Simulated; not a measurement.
Two structures of CH₅ClOSi, closed shell, reached by relaxing down either side of one saddle point (PBE0-D4/def2-TZVP). Energies are electronic, without zero-point energy. Basis: def2-TZVPP and def2-QZVPP; cores frozen in the correlated methods. Extrapolation: Hartree–Fock as exp(−7.88 √X), correlation as X^−2.97. First:

```csv
atom,x (Å),y (Å),z (Å)
Si1,0.2337,0.2214,0.5288
O2,1.2467,-1.0596,0.6412
C3,-0.6242,0.1093,-1.1001
H4,0.1050,0.1456,-1.9133
H5,0.9627,1.4986,0.7209
Cl6,-1.1508,0.1592,2.0598
H7,1.7304,-1.1842,1.4590
H8,-1.3245,0.9380,-1.2231
H9,-1.1792,-0.8283,-1.1733
```

Second:

| atom | x (Å) | y (Å) | z (Å) |
| --- | --- | --- | --- |
| Si1 | -0.2115 | 0.5726 | 0.4570 |
| O2 | 1.4525 | -0.6675 | 0.3029 |
| C3 | -0.9987 | 0.3921 | -1.0395 |
| H4 | 1.2121 | -0.9806 | -0.5876 |
| H5 | 0.6023 | 1.7372 | 0.8476 |
| Cl6 | -0.8618 | -0.4196 | 2.1483 |
| H7 | 1.4287 | -1.4249 | 0.9038 |
| H8 | -0.8606 | 1.1433 | -1.8093 |
| H9 | -1.7630 | -0.3526 | -1.2233 |

Which bonds change from the first to the second?

CH₅ClOSi ([CH3][SiH]([OH])[Cl]) → CH₃ClSi ([CH2][SiH][Cl]) + H₂O (still joined by a long Si–O bond); bonds formed: O2–H4; bonds broken: C3–H4; bonds weakened to dative contacts: Si1–O2.

Give the saddle point's structure and its height above each. (An estimate is asked for; the value comes from the calculation.)

By the calculation: 326.8 kJ/mol above the first and 9.9 kJ/mol above the second (CCSD(T) at an estimated basis limit (MP2 extrapolated from triple and quadruple zeta, plus CCSD(T) − MP2 in triple zeta)).
| atom | x (Å) | y (Å) | z (Å) |
| --- | --- | --- | --- |
| Si1 | -0.1336 | 0.5476 | 0.5297 |
| O2 | 1.3419 | -0.6256 | 0.2467 |
| C3 | -0.7724 | 0.2418 | -1.0558 |
| H4 | 0.8404 | -0.7351 | -0.6642 |
| H5 | 0.6003 | 1.7666 | 0.9185 |
| Cl6 | -0.8832 | -0.3451 | 2.2322 |
| H7 | 1.3706 | -1.4494 | 0.7546 |
| H8 | -0.7671 | 1.0531 | -1.7784 |
| H9 | -1.5970 | -0.4539 | -1.1834 |

T1 diagnostic: at most 0.013.

Labels in which every atom is bracketed show which atoms are joined, not bond orders.

For scale, one of the runs: CCSD(T)/def2-TZVPP, 216 basis functions, launched by `dft run in.yaml --threads 4 --pin off --events-out ev --progress --plain --max-ram 9574MiB`. Time: 59 s of wall clock on 4 CPU threads of an Arm Neoverse V2; the host was shared. Peak host memory: 3.1 GiB.
